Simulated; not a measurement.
Reaction (cleavage of the Si–Sb bond): `C[SiH2][SbH][SH]` + `OC(F)(F)F` → `C[SiH2]OC(F)(F)F` + `[SH][SbH2]`

Program: an electronic-structure code. Geometries: PBE0-D4/def2-TZVP. ΔE: electronic, gas phase. CCSD(T)/CBS adds triple-zeta CCSD(T) − MP2 to the extrapolated MP2 energy (def2 sets, frozen cores). Functionals use def2-TZVPP. Elements past krypton have def2 core potentials. For Sb outer-core shells are correlated without core-valence functions, which leaves a few kJ/mol of doubt a bond. Each species was taken in one conformer, which may not be the lowest.

```json
{"species": "`C[SiH2][SbH][SH]`", "ωB97M-V energy (Eh)": "-970.20518"}
{"species": "`OC(F)(F)F`", "ωB97M-V energy (Eh)": "-413.56757"}
{"species": "`C[SiH2]OC(F)(F)F`", "ωB97M-V energy (Eh)": "-743.60237"}
{"species": "`[SH][SbH2]`", "ωB97M-V energy (Eh)": "-640.19486"}
```

Problem. Work out ΔE.

Solution. ΔE = (-743.60237) + (-640.19486) − (-970.20518) − (-413.56757) = -0.02448 Eh = -15.4 kcal/mol. CCSD(T)/CBS gives -13.7 kcal/mol.

Largest T1 diagnostic among the species: 0.013.

From BLYP to BHLYP (50 % exact exchange), in def2-TZVPP and without D4, ΔE moves by −2.4 kcal/mol. Leaving LDA and LC-ωPBE aside and taking each functional with its dispersion term where it has one, the values, not all of them listed here, spread over 7.0 kcal/mol, from CAM-B3LYP-D4 to revPBE-D4. LDA lies −0.7 kcal/mol from PBE without D4.

Wall times of runs on species here (5 to 12 atoms): revPBE-D4/def2-TZVPP single point (4 runs), 1.2 to 6.5 s each on 2 to 4 threads, plus one NVIDIA H100 GPU for one of the runs; PBE0-D4/def2-TZVP vibrational analysis (3 runs), 34 s to 1.7 min each on 2 to 4 threads. They ran on Arm Neoverse V1 or Intel Xeon 6975P-C (where recorded). Some hosts and some GPUs were shared, and the program was a development build.
